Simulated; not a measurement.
A set of 12 reactions (hydrogenolysis), with CCSD(T)/CBS values in kJ/mol:

```json
{"reaction": "`[SiH3][B](Cl)[GaH2]` + H₂ → `[SiH3][BH][GaH2]` + HCl", "ΔE": "68.9"}
{"reaction": "`Cc1cccc(O)c1O` + H₂ → `Cc1cccc(O)c1` + H₂O", "ΔE": "-79.5"}
{"reaction": "`CC(Cl)[SiH2]Cl` + H₂ → `CC([SiH3])Cl` + HCl", "ΔE": "84.2"}
{"reaction": "`C=C(F)[SiH2]S` + H₂ → `C=C(F)[SiH3]` + H₂S", "ΔE": "39.1"}
{"reaction": "`CCB(N)F` + H₂ → `CB(N)F` + CH₄", "ΔE": "-79.3"}
{"reaction": "`F[SiH2]S[SiH](F)F` + H₂ → `F[SiH2]S[SiH2]F` + H–F", "ΔE": "127.4"}
{"reaction": "`C[O][InH][CH2]F` + H₂ → `C[O][InH2]` + `CF`", "ΔE": "-58.4"}
{"reaction": "`C[Si](O)(Cl)Cl` + H₂ → `O[SiH](Cl)Cl` + CH₄", "ΔE": "-9.1"}
{"reaction": "`[SiH3][B](Cl)[GaH2]` + H₂ → `[SiH3]BCl` + `[GaH3]`", "ΔE": "-21.3"}
{"reaction": "`CCB(N)Cl` + H₂ → `CB(N)Cl` + CH₄", "ΔE": "-77.3"}
{"reaction": "`O=COCCO` + H₂ → `CCOC=O` + H₂O", "ΔE": "-107.7"}
{"reaction": "`C=C(C)c1ccccc1` + H₂ → `C=Cc1ccccc1` + CH₄", "ΔE": "-58.4"}
```

Gas-phase electronic energies from the program, PBE0-D4/def2-TZVP geometries. CCSD(T)/CBS adds triple-zeta CCSD(T) − MP2 to the extrapolated MP2 energy (def2 sets, frozen cores). This one scheme is used for every species. Functionals use def2-TZVPP. B3LYP here is the variant with VWN-RPA as its local correlation; programs differ in this. Elements past krypton have def2 core potentials. For Ga, In outer-core shells are correlated without core-valence functions, which leaves a few kJ/mol of doubt a bond. Scalar relativity is left out up to krypton. Each species was taken in one conformer, which may not be the lowest.

Question: Give the mean, mean absolute and largest difference (level minus CCSD(T)/CBS, kJ/mol) for: r2SCAN-D4, PBE0-D4, B3LYP-D4, ωB97X-V, ωB97M-V, B2PLYP, PBE0, B3LYP, MP2/def2-TZVPP, HF/def2-QZVPP, MP2/def2-QZVPP, SCS-MP2/def2-QZVPP, HF/CBS(def2), CCSD/CBS(def2). (An estimate is asked.)

Answer: Computed: 
```tsv
level	mean	mean absolute	largest
r2SCAN-D4	3.3	4.9	15.7
PBE0-D4	-0.1	2.9	9.4
B3LYP-D4	-0.2	3.8	9.5
ωB97X-V	-0.7	4.3	-11.1
ωB97M-V	0.0	3.5	-9.9
B2PLYP	-4.5	5.9	-12.1
PBE0	-4.7	6.0	-8.8
B3LYP	-8.5	9.6	-17.5
MP2/def2-TZVPP	3.0	3.6	6.5
HF/def2-QZVPP	-20.4	20.8	-42.3
MP2/def2-QZVPP	3.9	4.3	8.4
SCS-MP2/def2-QZVPP	-0.7	1.8	-8.8
HF/CBS(def2)	-20.4	20.9	-42.5
CCSD/CBS(def2)	-4.4	4.4	-6.8
```

The largest T1 diagnostic in the set is 0.017, for `C[O][InH2]` (customary mark 0.02).

CCSD(T)/CBS is a level of theory with its own doubt, and the functionals carry their triple-zeta basis error, so these figures describe this set and don't rank the functionals.

Wall-clock times of runs on species here (2 to 19 atoms): PBE0-D4/def2-TZVPP single point (31 runs), 0.05 to 8.5 s each on 2 to 4 threads, plus one NVIDIA H100 GPU for 4 of the runs; wB97X-V/def2-TZVPP single point (31 runs), 0.15 to 14 s each on 2 to 4 threads, plus one NVIDIA H100 GPU for 4 of the runs; MP2/def2-QZVPP single point (20 runs), 6 to 34 s each on 2 to 4 threads, plus one NVIDIA H100 GPU for 4 of the runs; PBE0-D4/def2-TZVP vibrational analysis (27 runs), 0.15 s to 3.3 min each on 2 to 4 threads, plus one NVIDIA H100 GPU for 2 of the runs. They ran on various AMD EPYC, Arm Neoverse and Intel Xeon processors (where recorded). Some hosts and some GPUs were shared, and the program was a development build.
